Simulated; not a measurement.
Input (MP2/def2-TZVP):

Input:
```yaml
crystal:
  periodic: [false, false, false]
  atoms:
    - {symbol: W, position_ang: [0.00265097, 0.00307094, -0.12018062]}
    - {symbol: F, position_ang: [1.78062760, 0.02065699, 0.53444417]}
    - {symbol: F, position_ang: [-1.80242446, -0.04590694, 0.45370758]}
basis:
  gaussian:
    orbitals: def2-TZVP
magnetization: {spin_polarized: true, initial_magnetization: 4}
correlation: {method: mp2, electrons: outside_noble_gas}
relax: {f_tol: 0.003, max_steps: 100}
```

Output:

```
Functional definition: HF
these checks for a lower state are left out or cut short: cluster_reference
integrals: 0.06 GiB planned
848 factors; integrals over basis functions are off by at most 3.0e-4 eV
mean field: 0.28 GiB planned
mean field evaluation 1: about -7219.4496 eV, gradient 2.8e1 eV
mean field evaluation 2: about -7219.4535 eV, gradient 2.8e1 eV
mean field evaluation 4: about -7222.8620 eV, gradient 3.7e0 eV
mean field evaluation 8: about -7223.0905 eV, gradient 2.4e-1 eV
mean field evaluation 16: about -7222.4049 eV, gradient 4.1e-2 eV
mean field evaluation 32: about -7222.4068 eV, gradient 1.4e-2 eV
mean field -7223.09142685 eV, -265.4437139496 hartree, gradient 2.9e-6 eV, S^2 6.011038; 6 other end points of the search recorded, 0 dependent functions left out
6 core orbitals not correlated
reference -7223.09142685 eV, -265.4437139496 hartree; 12, 8 occupied and 84, 88 virtual orbitals, 848 factors
densities: 0.30 GiB planned
second order -16.50039147 eV of doubles, -0.00000000 eV of singles
the calculation of the forces begins
relax step   1: F+E_penalty+E_count = -7239.59181832 eV  Δ(F+E_penalty+E_count) = +0.000e0 eV  max|allowed force component| = 1.139e-1 eV/Å  Δτ_max = 0.0000 Å  (170 SCF iters, accepted)
these checks for a lower state are left out or cut short: starts, cluster_reference, orbital_swaps, neighbouring_geometries, increment
integrals: 0.06 GiB planned
848 factors; integrals over basis functions are off by at most 3.0e-4 eV
mean field: 0.28 GiB planned
mean field -7223.09192809 eV, -265.4437323696 hartree, gradient 1.6e-6 eV, S^2 6.011078; 0 other end points of the search recorded, 0 dependent functions left out
6 core orbitals not correlated
reference -7223.09192809 eV, -265.4437323696 hartree; 12, 8 occupied and 84, 88 virtual orbitals, 848 factors
densities: 0.30 GiB planned
second order -16.50039645 eV of doubles, -0.00000000 eV of singles
the calculation of the forces begins
relax step   2: F+E_penalty+E_count = -7239.59232453 eV  Δ(F+E_penalty+E_count) = -5.062e-4 eV  max|allowed force component| = 8.996e-3 eV/Å  Δτ_max = 0.0044 Å  (44 SCF iters, accepted)
these checks for a lower state are left out or cut short: starts, cluster_reference, orbital_swaps, neighbouring_geometries, increment
integrals: 0.06 GiB planned
848 factors; integrals over basis functions are off by at most 3.0e-4 eV
mean field: 0.28 GiB planned
mean field -7223.09230532 eV, -265.4437462327 hartree, gradient 1.5e-6 eV, S^2 6.011090; 0 other end points of the search recorded, 0 dependent functions left out
6 core orbitals not correlated
reference -7223.09230532 eV, -265.4437462327 hartree; 12, 8 occupied and 84, 88 virtual orbitals, 848 factors
densities: 0.30 GiB planned
second order -16.50007205 eV of doubles, -0.00000000 eV of singles
the calculation of the forces begins
mean field evaluation 64: about -7223.0923 eV, gradient 1.5e-6 eV
relax step   3: F+E_penalty+E_count = -7239.59237737 eV  Δ(F+E_penalty+E_count) = -5.283e-5 eV  max|allowed force component| = 1.004e-2 eV/Å  Δτ_max = 0.0027 Å  (44 SCF iters, accepted)
these checks for a lower state are left out or cut short: starts, cluster_reference, orbital_swaps, neighbouring_geometries, increment
integrals: 0.06 GiB planned
848 factors; integrals over basis functions are off by at most 3.0e-4 eV
mean field: 0.28 GiB planned
mean field -7223.09287062 eV, -265.4437670069 hartree, gradient 1.5e-6 eV, S^2 6.011101; 0 other end points of the search recorded, 0 dependent functions left out
6 core orbitals not correlated
reference -7223.09287062 eV, -265.4437670069 hartree; 12, 8 occupied and 84, 88 virtual orbitals, 848 factors
densities: 0.30 GiB planned
second order -16.49953029 eV of doubles, -0.00000000 eV of singles
the calculation of the forces begins
relax step   4: F+E_penalty+E_count = -7239.59240090 eV  Δ(F+E_penalty+E_count) = -2.354e-5 eV  max|allowed force component| = 8.126e-3 eV/Å  Δτ_max = 0.0044 Å  (45 SCF iters, accepted)
these checks for a lower state are left out or cut short: starts, cluster_reference, orbital_swaps, neighbouring_geometries, increment
integrals: 0.06 GiB planned
848 factors; integrals over basis functions are off by at most 3.0e-4 eV
mean field: 0.28 GiB planned
mean field -7223.09281228 eV, -265.4437648632 hartree, gradient 1.5e-6 eV, S^2 6.011102; 0 other end points of the search recorded, 0 dependent functions left out
6 core orbitals not correlated
reference -7223.09281228 eV, -265.4437648632 hartree; 12, 8 occupied and 84, 88 virtual orbitals, 848 factors
densities: 0.30 GiB planned
second order -16.49959145 eV of doubles, -0.00000000 eV of singles
the calculation of the forces begins
relax step   5: F+E_penalty+E_count = -7239.59240373 eV  Δ(F+E_penalty+E_count) = -2.826e-6 eV  max|allowed force component| = 1.432e-4 eV/Å  Δτ_max = 0.0004 Å  (47 SCF iters, accepted)
these checks for a lower state are left out or cut short: cluster_reference
integrals: 0.06 GiB planned
848 factors; integrals over basis functions are off by at most 3.0e-4 eV
mean field: 0.28 GiB planned
mean field evaluation 96: about -7223.0928 eV, gradient 1.4e-3 eV
mean field evaluation 128: about -7223.0928 eV, gradient 1.5e-6 eV
mean field -7223.09281228 eV, -265.4437648632 hartree, gradient 1.5e-6 eV, S^2 6.011102; 7 other end points of the search recorded, 0 dependent functions left out
6 core orbitals not correlated
reference -7223.09281228 eV, -265.4437648632 hartree; 12, 8 occupied and 84, 88 virtual orbitals, 848 factors
densities: 0.30 GiB planned
second order -16.49959145 eV of doubles, -0.00000000 eV of singles
the calculation of the forces begins
Total energy: -7239.59240373 eV, -266.0501136650 hartree
Atom 0 at     0.002488     0.002883    -0.112815 Å, force     0.000002     0.000003    -0.000099 eV/Å
Atom 1 at     1.789107     0.020907     0.530951 Å, force     0.000141     0.000001     0.000053 eV/Å
Atom 2 at    -1.810741    -0.045969     0.449835 Å, force    -0.000143    -0.000004     0.000046 eV/Å
Dipole moment:     0.006677     0.007735    -0.302713 e Å
Checks for a lower state left out: cluster_reference
```

The spin state was set by rule; other spins were not relaxed.
